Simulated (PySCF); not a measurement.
Hf(C5H4Cl)Cl3, C5H4Cl4Hf (singlet state).
Bonds: Hf1–C2, Hf1–C4, Hf1–C5, Hf1–C6, Hf1–C7, Hf1–Cl12, Hf1–Cl13, Hf1–Cl14, C2–Cl3, C2–C4, C2–C7, C4–C5, C5–C6, C6–C7. Hydrogens: H8 on C4; H9 on C5; H10 on C6; H11 on C7.

Computed with TDDFT B3LYP/def2-SVPD, vertical, gas phase, core orbitals frozen in the response, def2 core potentials past Kr in PySCF 2.14.0, density-fitted response routines. Isolated species at its PBE0-D3(BJ)/def2-SVP geometry, gas phase. Spin–orbit coupling is left out.

Problem. List the vertical singlet excitations with oscillator strengths and describe the spectrum.

Solution. 

| state | λ (nm) | E (eV) | f | \|μ\| (D) | main configurations (H = HOMO, L = LUMO) |
| --- | --- | --- | --- | --- | --- |
| S1 | 275.9 | 4.49 | 0.0032 | 0.43 | H→L (94%) |
| S2 | 266.6 | 4.65 | 0.038 | 1.48 | H→L+1 (90%) |
| S3 | 255.7 | 4.85 | 0.0031 | 0.41 | H→L+2 (55%), H-1→L (43%) |
| S4 | 251.6 | 4.93 | 0.012 | 0.81 | H-1→L+1 (88%) |
| S5 | 251.1 | 4.94 | 0.049 | 1.61 | H-1→L (46%), H→L+2 (39%) |
| S6 | 236.2 | 5.25 | 0.019 | 0.99 | H-1→L+2 (93%) |
| S7 | 217.0 | 5.71 | 0.029 | 1.15 | H-2→L (84%), H-3→L+1 (9%) |
| S8 | 215.5 | 5.75 | 0.0095 | 0.66 | H-2→L+1 (52%), H-3→L (46%) |
| S9 | 210.2 | 5.90 | 0.026 | 1.08 | H-3→L (41%), H-2→L+1 (33%), H-4→L+1 (12%) |
| S10 | 209.0 | 5.93 | 0.0020 | 0.30 | H-3→L+1 (79%), H-4→L (8%) |

Triplets, Tamm–Dancoff:

| state | E (eV) | λ (nm) | main configurations (H = HOMO, L = LUMO) |
| --- | --- | --- | --- |
| T1 | 4.14 | 299.3 | H→L (96%) |
| T2 | 4.19 | 296.2 | H→L+1 (95%) |
| T3 | 4.50 | 275.8 | H-1→L (92%) |
| T4 | 4.59 | 269.9 | H-1→L+1 (96%) |

The lowest singlet lies at 4.49 eV (276 nm, ultraviolet) and is very weak; its leading configuration is HOMO→LUMO (94%). The strongest level in the table is S5 at 4.94 eV (251 nm, f = 0.049). S4/S5 lie within about 0.01 eV of each other. For S1 the Löwdin share of hafnium is at most 13% in HOMO and 51% in LUMO (ligand-to-metal charge transfer by this measure); for S5 the Löwdin share of hafnium is at most 16% in HOMO-1 and 51% in LUMO. Of the 10 states listed, 6 reach f = 0.01 and none stays under 0.0005. Weighted by f, the mean energy of these states is 5.20 eV. No computed singlet lies in the visible range (380 to 750 nm); the lowest, at 276 nm, stands 1.23 eV above its violet end (3.26 eV). The vertical ionisation energy (ΔSCF) is 9.38 eV, 3.45 eV above S10. Only the lowest 10 singlets were computed, as vertical energies without vibronic structure.

Timing: the TDDFT B3LYP/def2-SVPD run behind this (14 atoms in its input) needed 7.6 min on one thread of Arm Neoverse V1, with a peak memory of 1.5 GiB. The host was shared with other jobs, which can slow a run.
